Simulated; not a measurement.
Ideal-gas functions of C2H3ClSSi (`C=C1S[SiH]1Cl`) at 800 K and 1 bar, from a frequency run at PBE0-D4/def2-TZVP.

Molar mass 122.65 g/mol, point group C1 (symmetry number 1), electronic degeneracy 1, moments of inertia 112.333, 309.734, 375.321 u Å². Harmonic wavenumbers (cm⁻¹, unscaled): 121, 176, 289, 376, 466, 548, 603, 646, 675, 728, 817, 908, 1059, 1430, 1716, 2287, 3151, 3239.

Use S(trans) = R[1.5 ln M + 2.5 ln T − 1.1517]; rotational temperatures θ = 24.2544 K / I; S(rot) = R[ln(√π/σ · √(T³/θAθBθC)) + 1.5]; for each mode x = 1.438777 ν̃/T, S = R[x/(eˣ − 1) − ln(1 − e⁻ˣ)] and H = RT x/(eˣ − 1); 1 cm⁻¹ = 0.0119627 kJ/mol; R = 8.31446 J/(mol·K).

Problem. By hand: the entropy, in J/(mol·K).

Solution. Translation 189.4. Rotation: θ = 0.2159, 0.0783, 0.0646 K, giving 129.0. Vibration, mode by mode: 21.01, 17.91, 13.85, 11.72, 10.02, 8.76, 8.04, 7.52, 7.19, 6.64, 5.82, 5.10, 4.11, 2.43, 1.62, 0.71, 0.19, 0.17, in all 132.8. Electronic 0.0. Sum 451.2 J/(mol·K).

Problem. By hand: H − E and G − E in kJ/mol, counted from the electronic energy.

Solution. Zero-point energy ½ × 19235 × 0.0119627 = 115.1; thermal vibration 54.2; translation, rotation and pV give 4 RT = 26.6. H − E = 195.9 kJ/mol, and G − E = 195.9 − 800 × 451.2/1000 = -165.1 kJ/mol.

Vibration gives 29 % of the entropy, 21.0 J/(mol·K) of it from the mode under 150 cm⁻¹: soft modes count most, and the harmonic formula is weakest for them. The sum counts one conformer and one mirror image; others add a mixing term.

Wall times of runs on this molecule (8 atoms): PBE0-D4/def2-TZVP relaxation, 45 s; PBE0-D4/def2-TZVP vibrational analysis, 3.6 min. They ran on 2 threads of Arm Neoverse V1. The hosts were shared, and the program was a development build.
